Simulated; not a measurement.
The numbers below are computed, except where a source is named.
Species: Po71+. Configuration: [Ne] 3s2 3p1.

Code: a radial shooting solver on a logarithmic mesh with Libxc functionals. Model: Dirac Kohn-Sham, LB94 model potential, spin-unpolarised, spherical densities, finite nucleus; open shells fill j = l - 1/2 first; Fermi nuclear charge, rms radius 5.5628 fm.

Energy parts (eV):
| part | energy |
|---|---|
| kinetic | 527966.80 |
| electron-nucleus | -985704.09 |
| Hartree | 33338.82 |
(The LB94 potential has no energy functional, so no total or exchange-correlation energy is given.)

Orbitals (lengths in bohr, moments of r in powers of bohr; r(90%) holds 90 % of the orbital's charge):
orbital  occ.  eigenvalue (eV)  r(90%)
1s1/2       2        -99886.84  0.0285
2s1/2       2        -23104.48   0.100
2p1/2       2        -22554.84  0.0872
2p3/2       4        -20016.98  0.0987
3s1/2       2        -9434.982   0.227
3p1/2       1        -9241.719   0.217
3p3/2       0        -8548.614   0.234
3d3/2       0        -8310.506   0.205
3d5/2       0        -8150.664   0.210
4s1/2       0        -5081.079   0.408

The highest occupied level is 3p1/2 at -9241.7 eV. For comparison, the ionisation energy in NIST's Atomic Spectra Database is 9220 eV (theoretical). In exact Kohn-Sham theory the highest level is minus the ionisation energy; the functional's error, spin-orbit coupling or QED terms that a run lacks, the filling of open shells and the uncertainty of a tabulated value can all part the two. The density falls to 0.001 e/bohr^3 at r = 0.46 bohr. Summed over all electrons, <r^2> = 0.1149 bohr^2, which gives a Langevin (diamagnetic) susceptibility term of -0.091 x 10^-6 cm^3/mol.

Beside tabulated values, note that spin-unpolarised runs miss the spin-polarisation part of the exchange energy of open shells.

The calculation behind this took 0.04 s of wall time on one thread (processor not recorded).
